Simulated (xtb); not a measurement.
MnO, sextet, at a GFN2-xTB geometry (such geometries of metal compounds can be far from the true shape); GFN2-xTB with ALPB(water) (xtb).

A correct input:

Input for xtb:
```
$ xtb mol.xyz --gfn 2 --chrg 0 --uhf 5 --alpb water --json

# file mol.xyz
2

Mn    -0.00000000    -0.00000000    -0.38939822
O      0.00000000     0.00000000     1.21686944
```

It converges to -6.68898 Eh.

Edit:
```diff
-O      0.00000000     0.00000000     1.21686944
+O     0.00000000    0.00000000
```

Problem. What does the program do after this edit?

Solution. The z coordinate of atom 2 was lost. The program stops before any SCF cycle: `-1- Error: Could not parse coordinates from xyz file`.

Edit:
```diff
-$ xtb mol.xyz --gfn 2 --chrg 0 --uhf 5 --alpb water --json
+$ xtb mol.xyz --gfn 3 --chrg 0 --uhf 5 --alpb water --json
```

Problem. Predict the outcome of the edited job.

Solution. --gfn 3 names no method. The program accepts it and gives the same energy as the correct input, -6.68898 Eh, so here the slip does no harm.

Edit:
```diff
-$ xtb mol.xyz --gfn 2 --chrg 0 --uhf 5 --alpb water --json
+$ xtb mol.xyz --gfn 2 --chrg 0 --uhf 5 --alpb water --solvent --json
```

Problem. What happens when this is run?

Solution. An option is misspelt. The program ignores the option; the run is otherwise unchanged.

Edit:
```diff
-$ xtb mol.xyz --gfn 2 --chrg 0 --uhf 5 --alpb water --json
+$ xtb mol.xyz --gfn 2 --chrg 0 --uhf 5 --json
 # file mol.xyz
-2
+1
```

Problem. Predict the outcome of the edited job.

Solution. The first line of the XYZ file counts one atom too few, so only the Mn atom is read. The command has also lost `--alpb water`, so this lone atom is computed in the gas phase. The run ends without an error, but with the wrong result: -2.46121 Eh against -6.68898 Eh for the correct input (4.23 Eh). Signs: gap 2.50 eV in place of 5.09 eV; gradient norm 0.000 Eh/bohr in place of 0.010 Eh/bohr.
